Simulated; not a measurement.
A made-up structure of CH$_{5}$B$_{2}$N, singlet:

B1  (0.235, -1.345, -0.292)
C2  (0.125, 1.120, 0.512)
B3  (0.735, -0.037, -0.329)
N4  (-1.242, 1.021, 0.494)
H5  (-2.246, 0.869, 0.407)
H6  (0.754, 1.951, 0.802)
H7  (1.658, 0.180, -1.067)
H8  (0.639, -2.180, -0.971)
H9  (-0.552, -1.705, 0.466)
(Å)

It is relaxed with PBE-D4/def2-SVP and then PBE0-D4/def2-TZVP. Atoms count as bonded within 1.22 times the sum of their covalent radii (H–H: 0.88 Å). The end point is not checked to be a true minimum.

(1) Does its bonding change? (Judge from chemistry; the calculation decides.)

## Answers

(1) By the calculation: No: no bond forms or breaks.

Where it ends: The first stage lowers the energy by 3.71 eV in 19 steps. It ends as CH₅B₂N ([BH2][BH][CH][NH]):
B1  (0.220, -1.557, -0.249)
C2  (0.131, 1.142, 0.512)
B3  (0.458, 0.034, -0.540)
N4  (-1.043, 1.527, 0.822)
H5  (-1.758, 0.977, 0.338)
H6  (0.958, 1.677, 0.999)
H7  (0.881, 0.415, -1.599)
H8  (1.105, -2.260, 0.150)
H9  (-0.846, -2.083, -0.412)
(Å)

Labels in which every atom is bracketed show which atoms are joined, not bond orders.

For scale, one of the runs: PBE0-D4/def2-TZVP relaxation, 154 basis functions, launched by `dft run in.yaml --threads 2 --pin off --events-out ev --progress --plain --max-ram 4352MiB`. Hardware: 2 CPU threads of an AMD EPYC 7R13, shared host. Wall time about 32 s.
